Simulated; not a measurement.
Consider the ligand exchange at the Al–O bond: `[CH3][Al]([OH])[SiH3]` + HCl → `[CH3][Al]([SiH3])[Cl]` + H₂O.

Program: an electronic-structure code. Geometries: PBE0-D4/def2-TZVP. ΔE: electronic, gas phase. CCSD(T)/CBS is the MP2 limit (def2-TZVPP, def2-QZVPP) plus CCSD(T) − MP2 in def2-TZVPP, frozen cores. This one scheme is used for every species. DFT in def2-TZVPP. Each species was taken in one conformer, which may not be the lowest.

```json
{"level": "PBE-D4", "ΔE (kJ/mol)": "-30.8"}
{"level": "PBE0-D4", "ΔE (kJ/mol)": "-35.2"}
{"level": "B2PLYP", "ΔE (kJ/mol)": "-26.4"}
{"level": "r2SCAN0", "ΔE (kJ/mol)": "-33.0"}
{"level": "HF/def2-SVP", "ΔE (kJ/mol)": "-39.8"}
{"level": "MP2/def2-TZVPP", "ΔE (kJ/mol)": "-29.8"}
{"level": "MP2/def2-QZVPP", "ΔE (kJ/mol)": "-32.7"}
{"level": "CCSD/CBS(def2)", "ΔE (kJ/mol)": "-33.0"}
```

What does CCSD(T)/CBS give? (Estimate.)

The calculation gave: -32.7 kJ/mol. The listed levels differ from it by 1.9, -2.5, 6.3, -0.3, -7.1, 2.9, 0.0, -0.3 kJ/mol.

Largest T1 diagnostic among the species: 0.013.

From BLYP to BHLYP (50 % exact exchange), in def2-TZVPP and without D4, ΔE moves by −7.4 kJ/mol. At CCSD(T), def2-SVP lies +6.0 kJ/mol from the extrapolated value and def2-TZVPP +5.4 kJ/mol.

CCSD(T)/CBS has its own doubt, a few kJ/mol and more with outer-core shells, so smaller differences from it don't rank the levels.

Wall times of runs on species here (2 to 11 atoms): CCSD(T)/def2-SVP single point (4 runs), 0.1 to 3.5 s each; PBE0-D4/def2-TZVPP single point (4 runs), 0.2 to 3.1 s each; CCSD(T)/def2-TZVPP single point (4 runs), 0.25 s to 4.5 min each; PBE0-D4/def2-TZVP vibrational analysis (4 runs), 0.8 s to 2.7 min each. They ran on 2 threads of Intel Xeon Platinum 8488C (where recorded). Some hosts were shared, and the program was a development build.
